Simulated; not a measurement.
Results of a calculation; reference values are marked as such.
Species: As4+. Configuration: [Ar] 3d10 4s1. Level of theory: scalar-relativistic Kohn-Sham, r2SCAN, spin-polarised, spherical densities, finite nucleus; open shells are filled with parallel spins first; meta-GGA in the generalised Kohn-Sham scheme; Fermi nuclear charge, rms radius 4.0968 fm (a radial shooting solver on a logarithmic mesh with Libxc functionals).

Normalised radial functions P(r) = r R(r), r in bohr:

r,3p down,3d down,4s down
0.004897,0.0101,0.0001,0.0742
0.005566,0.0128,0.0001,0.0821
0.006326,0.0162,0.0001,0.0905
0.007247,0.0207,0.0002,0.0999
0.008237,0.0261,0.0003,0.1091
0.009362,0.0328,0.0004,0.1186
0.01064,0.0412,0.0006,0.1280
0.01219,0.0524,0.0009,0.1378
0.01385,0.0654,0.0013,0.1463
0.01575,0.0814,0.0018,0.1538
0.0179,0.1009,0.0026,0.1596
0.02034,0.1246,0.0037,0.1631
0.0233,0.1549,0.0053,0.1634
0.02649,0.1889,0.0075,0.1597
0.0301,0.2289,0.0106,0.1510
0.03421,0.2750,0.0148,0.1366
0.0392,0.3308,0.0211,0.1140
0.04455,0.3893,0.0293,0.0853
0.05063,0.4524,0.0404,0.0491
0.05755,0.5183,0.0553,0.0057
0.06541,0.5838,0.0750,-0.0438
0.07494,0.6483,0.1028,-0.1008
0.08517,0.6979,0.1367,-0.1552
0.0968,0.7298,0.1797,-0.2058
0.11,0.7356,0.2333,-0.2472
0.126,0.7038,0.3033,-0.2740
0.1433,0.6297,0.3822,-0.2768
0.1628,0.5067,0.4736,-0.2523
0.1851,0.3327,0.5764,-0.1975
0.2103,0.1106,0.6878,-0.1128
0.241,-0.1675,0.8109,0.0045
0.2739,-0.4527,0.9254,0.1303
0.3113,-0.7376,1.0308,0.2559
0.3538,-0.9961,1.1192,0.3629
0.4053,-1.2133,1.1861,0.4353
0.4606,-1.3410,1.2153,0.4476
0.5236,-1.3819,1.2073,0.3958
0.595,-1.3364,1.1618,0.2791
0.6763,-1.2169,1.0824,0.1067
0.7748,-1.0320,0.9676,-0.1178
0.8806,-0.8298,0.8392,-0.3422
1.001,-0.6257,0.7005,-0.5522
1.138,-0.4401,0.5608,-0.7239
1.303,-0.2786,0.4209,-0.8434
1.481,-0.1659,0.3045,-0.8845
1.684,-0.0900,0.2077,-0.8542
1.913,-0.0439,0.1325,-0.7610
2.175,-0.0191,0.0782,-0.6248
2.491,-0.0067,0.0404,-0.4615
2.832,-0.0021,0.0194,-0.3156
3.218,-0.0005,0.0082,-0.1953
3.658,-0.0001,0.0030,-0.1083
4.191,0.0000,0.0008,-0.0508
4.763,0.0000,0.0002,-0.0216
5.413,0.0000,0.0000,-0.0079

3p down: eigenvalue -187.40 eV, 1 radial node at r = 0.222 bohr, <r> = 0.615 bohr, 90 % of the charge inside 0.941 bohr. 3d down: eigenvalue -91.296 eV, 0 radial nodes, <r> = 0.663 bohr, 90 % of the charge inside 1.10 bohr. 4s down (empty): eigenvalue -54.505 eV, 3 radial nodes at r = 0.0584, 0.240, 0.723 bohr, <r> = 1.68 bohr, 90 % of the charge inside 2.45 bohr.

Run time: the run behind this took 0.13 s (wall time) on one thread (processor not recorded).
